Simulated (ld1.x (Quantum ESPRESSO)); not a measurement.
**Pseudopotential generation for technetium (Tc): TM, revPBE, scalar-relativistic.**

The input file (ld1.x (Quantum ESPRESSO) 7.5):

```
&input
   title='Tc', zed=43., rel=1, dft='REVPBE', iswitch=3,
   config='[Kr] 4d5 5s1.5 5p0.5',
   nld=3, rlderiv=2.20, eminld=-7.0, emaxld=5.0, deld=0.02
 /
 &inputp
   pseudotype=2, tm=.true., lloc=1,
   nlcc=.true., new_core_ps=.true., rcore=0.75,
   file_pseudopw='Tc.UPF', file_wfcaegen='ae.wfc', file_wfcncgen='nc.wfc', file_beta='beta', file_chi='chi'
 /
3
4S  1  0   2.00   0.00  1.30  1.30  0.0
4D  3  2   5.00   0.00  1.65  1.65  0.0
4P  2  1   6.00   0.00  2.00  2.00  0.0
 &test
   configts(1)='4s2 4p6 4d5 5s1.5 5p0.5'
 /
```

Command:

```bash
ld1.x < Tc.in > Tc.out
```

Output (shortened: banner, matrices, multipoles, cross overlaps and the repeated all-electron block are left out):

```
Program LD1 v.7.5
     --------------------------- All-electron run ----------------------------

     Tc
     scalar relativistic calculation

     atomic number is 43.00
     dft =REVPBE   lsd =0 sic =0 latt =0  beta=0.20 tr2=1.0E-14
     Exchange-correlation= REVPBE
                           (   1   4   4   4   0   0   0)
     mesh =1231 r(mesh) = 100.86670 a.u. xmin = -7.00 dx = 0.01250
     1 Ry =  13.60569312 eV, c = 137.03599908

     n l     nl                  e(Ry)          e(Ha)          e(eV)
     1 0     1S 1( 2.00)     -1533.9512      -766.9756    -20870.4698
     2 0     2S 1( 2.00)      -218.8989      -109.4495     -2978.2714
     2 1     2P 1( 6.00)      -195.8929       -97.9465     -2665.2589
     3 0     3S 1( 2.00)       -38.1796       -19.0898      -519.4603
     3 1     3P 1( 6.00)       -30.6281       -15.3140      -416.7159
     4 0     4S 1( 2.00)        -5.4476        -2.7238       -74.1181
     4 1     4P 1( 6.00)        -3.3875        -1.6937       -46.0892
     3 2     3D 1(10.00)       -18.4171        -9.2085      -250.5773
     4 2     4D 1( 5.00)        -0.5402        -0.2701        -7.3500
     5 0     5S 1( 1.50)        -0.4015        -0.2007        -5.4621
     5 1     5P 1( 0.50)        -0.1265        -0.0632        -1.7205

     final scf error:  4.8E-15 reached in  28 iterations

     Etot =   -8571.461795 Ry,   -4285.730897 Ha, -116620.678792 eV

     Ekin =    8850.799103 Ry,    4425.399551 Ha,  120421.256487 eV
     Encl =  -20654.459711 Ry,  -10327.229855 Ha, -281018.240443 eV
     Eh   =    3488.977462 Ry,    1744.488731 Ha,   47469.956658 eV
     Exc  =    -256.778649 Ry,    -128.389324 Ha,   -3493.651494 eV

     normalization and overlap integrals

     s(1S/1S) =  1.000000  <r> =   0.0343  <r2> =    0.0016  r(max) =   0.0224
     s(2S/2S) =  1.000000  <r> =   0.1496  <r2> =    0.0264  r(max) =   0.1257
     s(2P/2P) =  1.000000  <r> =   0.1304  <r2> =    0.0208  r(max) =   0.1004
     s(3S/3S) =  1.000000  <r> =   0.4153  <r2> =    0.1975  r(max) =   0.3730
     s(3P/3P) =  1.000000  <r> =   0.4163  <r2> =    0.2016  r(max) =   0.3638
     s(4S/4S) =  1.000000  <r> =   1.0580  <r2> =    1.2681  r(max) =   0.9525
     s(4P/4P) =  1.000000  <r> =   1.1724  <r2> =    1.5750  r(max) =   1.0266
     s(3D/3D) =  1.000000  <r> =   0.3990  <r2> =    0.1910  r(max) =   0.3131
     s(4D/4D) =  1.000000  <r> =   1.7077  <r2> =    3.5818  r(max) =   1.2697
     s(5S/5S) =  1.000000  <r> =   3.2632  <r2> =   12.2267  r(max) =   2.7218
     s(5P/5P) =  1.000000  <r> =   4.7222  <r2> =   26.4760  r(max) =   3.6284

     ------------------------ End of All-electron run ------------------------

     --------------------- Generating NC pseudopotential ---------------------

      Generating local pot.: lloc=1, matching radius rcloc =   2.0000

      Computing core charge for nlcc:

       r > 0.75 : true rho core
      Core charge pseudized with two Bessel functions
      Integrated core pseudo-charge :  15.01

      Wfc   4S  rcut= 1.302  Using Troullier-Martins method

      Wfc   4D  rcut= 1.630  Using Troullier-Martins method

     ------------------- End of pseudopotential generation -------------------

     Computing logarithmic derivative in   2.18708

       Warning: n=1, l=0 expected 0 nodes, found 1
       Setting wfc to zero for this iteration
       (This warning will only be printed once per wavefunction)

     Computing logarithmic derivative in   2.18708
     Computing the partial wave expansion
     R is outside the sphere for l=    0 j= 0.00
       no projector for channel:   1
     R is outside the sphere for l=    2 j= 0.00

     ---------------------- Testing the pseudopotential ----------------------

     Tc
     scalar relativistic calculation

     atomic number is 43.00   valence charge is 15.00
     dft =REVPBE   lsd =0 sic =0 latt =0  beta=0.20 tr2=1.0E-14
     mesh =1231 r(mesh) = 100.86670 xmin = -7.00 dx = 0.01250

     n l     nl             e AE (Ry)        e PS (Ry)    De AE-PS (Ry)
     1 0     4S   1( 2.00)       -5.44758       -5.44761        0.00003
     2 1     4P   1( 6.00)       -3.38750       -3.38750       -0.00000
     3 2     4D   1( 5.00)       -0.54022       -0.54022        0.00000
     2 0     5S   1( 1.50)       -0.40145       -0.42212        0.02067  !
     3 1     5P   1( 0.50)       -0.12646       -0.13557        0.00911  !

     eps = 4.2E-15  iter = 20

     Etot =   -8571.461795 Ry,   -4285.730897 Ha, -116620.678792 eV
     Etotps =  -210.316186 Ry,    -105.158093 Ha,   -2861.497487 eV

     Ekin =      53.599480 Ry,      26.799740 Ha,     729.258082 eV
     Encl =    -327.858793 Ry,    -163.929397 Ha,   -4460.746128 eV
     Ehrt =     132.325953 Ry,      66.162977 Ha,    1800.386309 eV
     Ecxc =     -68.164190 Ry,     -34.082095 Ha,    -927.421058 eV
     (Ecc =     -47.778033 Ry,     -23.889016 Ha,    -650.053255 eV)
     Epseu=      -0.218636 Ry,      -0.109318 Ha,      -2.974692 eV

     ---------------------- End of pseudopotential test ----------------------
```

The potential misses its own reference levels by up to 0.3 eV. ld1.x takes every shell without a wave as core, so the model core holds the 5p, 5s electrons as well and exchange and correlation see them twice. This cancels in the reference configuration, but the file is broken for other ones, and its errors say nothing about a proper core correction.

Generation and configuration tests took about 4.3 s on one core of a shared server CPU.
